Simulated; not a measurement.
The numbers below are computed, except where a source is named.
Rg, configuration [Rn] 5f14 6d9 7s1 7d1 (a chosen configuration; the ground configuration is not known). Code: a radial shooting solver on a logarithmic mesh with Libxc functionals. Model: Dirac Kohn-Sham, LDA (Slater exchange, Perdew-Wang correlation), spin-unpolarised, spherical densities, finite nucleus; open shells are shared between the two j in proportion to 2j + 1; Fermi nuclear charge, rms radius 6.05 fm (estimated from 0.836 A^(1/3) + 0.57 fm).

Spin-orbit splittings of the eigenvalues, e(l+1/2) - e(l-1/2), with zeta = 2 splitting/(2l+1) and mean radii in bohr:

shell  occ.  splitting (eV)  zeta (eV)  <r> j=l-1/2  <r> j=l+1/2
2p        6           10290       6858      0.03188      0.04509
3p        6            2481       1654       0.1004       0.1239
3d       10           429.4      171.7       0.1056       0.1121
4p        6           703.9      469.3       0.2285       0.2717
4d       10           114.9      45.95       0.2631       0.2747
4f       14           33.67      9.619       0.2540       0.2594
5p        6           200.7      133.8       0.4695       0.5553
5d       10           28.56      11.42       0.5887       0.6148
5f       14           5.840      1.669       0.7232       0.7411
6p        6           40.33      26.89        1.021        1.261
6d        9           2.975      1.190        1.693        1.831
6f        0      0.00002291  6.546e-06        17.67        17.67
7p        0           3.189      2.126        2.991        4.041
7d        1         0.03090    0.01236        10.08        10.41

The run behind this took 0.23 s of wall time on one thread of Arm Neoverse V2. The host was shared with other jobs.
